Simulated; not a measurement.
The same group exchange along the group O, S, Se.

Computed with an electronic-structure code on PBE0-D4/def2-TZVP structures; ΔE is electronic, products minus reactants. CBS: MP2 limit from def2 TZ/QZ plus the TZ coupled-cluster correction, frozen cores. Functionals use def2-TZVPP. B3LYP here is the variant with VWN-RPA as its local correlation; programs differ in this. def2 core potentials past Kr. For Se, Sn outer-core shells are correlated without core-valence functions, which leaves a few kJ/mol of doubt a bond. Scalar relativity is left out up to krypton.

| reaction | B2PLYP (kJ/mol) | B3LYP-D4 (kJ/mol) | HF/CBS(def2) (kJ/mol) | r2SCAN-D4 (kJ/mol) |
| --- | --- | --- | --- | --- |
| `C#CO[SiH3]` + `Cl[CH2][SnH3]` → `C#C[CH](Cl)[SnH3]` + `O[SiH3]` | -67 | -65 | -55 | -67 |
| `C#CS[SiH3]` + `Cl[CH2][SnH3]` → `C#C[CH](Cl)[SnH3]` + `[SiH3]S` | -14 | -15 | -17 | -15 |
| `C#C[Se][SiH3]` + `Cl[CH2][SnH3]` → `C#C[CH](Cl)[SnH3]` + `[SiH3][SeH]` | -15 | -18 | -17 | -20 |

(1) Give the CCSD(T)/CBS values in the same order. (Estimate.)

Largest T1 diagnostic: 0.013, for `C#CS[SiH3]`.

Results:

(1) The program gave: -75, -17, -17 kJ/mol.

Wall times of runs on species here (6 to 10 atoms): PBE0-D4/def2-TZVPP single point (8 runs), 1 to 4 s each on 2 to 4 threads; PBE0-D4/def2-TZVP vibrational analysis (7 runs), 22 s to 2.4 min each on 2 threads. They ran on Arm Neoverse V1 or Arm Neoverse V2 (where recorded). Some hosts were shared, and the program was a development build.
